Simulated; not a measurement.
Ti(C5H4Cl)Cl3 (C₅H₄Cl₄Ti). Charge 0, multiplicity 1. Geometry r2SCAN-D4/def2-SVP, basis def2-TZVP.

```tsv
atom	x (Å)	y (Å)	z (Å)
Ti1	-1.120	0.522	-0.157
C2	0.451	-0.741	1.107
Cl3	-0.003	-1.346	2.646
C4	1.029	0.533	0.862
C5	1.194	0.651	-0.541
C6	0.724	-0.546	-1.150
C7	0.262	-1.414	-0.131
H8	1.253	1.283	1.618
H9	1.567	1.531	-1.067
H10	0.676	-0.739	-2.222
H11	-0.196	-2.394	-0.255
Cl12	-2.772	-0.938	-0.004
Cl13	-1.473	1.554	-2.081
Cl14	-1.592	2.044	1.374
```

```json
{"run": "A", "HOMO (eV)": "-6.85", "LUMO (eV)": "-3.87"}
{"run": "B", "HOMO (eV)": "-7.72", "LUMO (eV)": "-3.02"}
{"run": "C", "HOMO (eV)": "-7.48", "LUMO (eV)": "-3.23"}
{"run": "D", "HOMO (eV)": "-6.77", "LUMO (eV)": "-4.10"}
{"run": "E", "HOMO (eV)": "-6.60", "LUMO (eV)": "-3.86"}
```

B3LYP takes the VWN-RPA correlation.

Question: The runs used B3LYP, LDA (SPW92), PBE, PBE0, r2SCAN. Estimate which is which.

Answer: A r2SCAN (0 % exact exchange); B PBE0 (25 % exact exchange); C B3LYP (20 % exact exchange); D LDA (SPW92) (0 % exact exchange); E PBE (0 % exact exchange). Exact exchange lowers occupied and raises empty levels; among semilocal functionals meta-GGAs tend to open the gap a little, and such runs are hard to tell apart. The gap grows from 2.67 eV (LDA (SPW92)) to 4.70 eV (PBE0).

Timing: 5 timed runs behind this (inputs of 14 atoms) took 15 to 42 s of wall time each (median 35 s), on 4 threads of Intel Xeon at 2.5 GHz. For example: r2SCAN-D4/def2-TZVP single point, 35 s. Launch command: `dft run in.yaml --threads 4 --pin off --events-out ev --progress --plain --max-ram 6963MiB`. The hosts were shared, so the times are rough. The program was a development build.
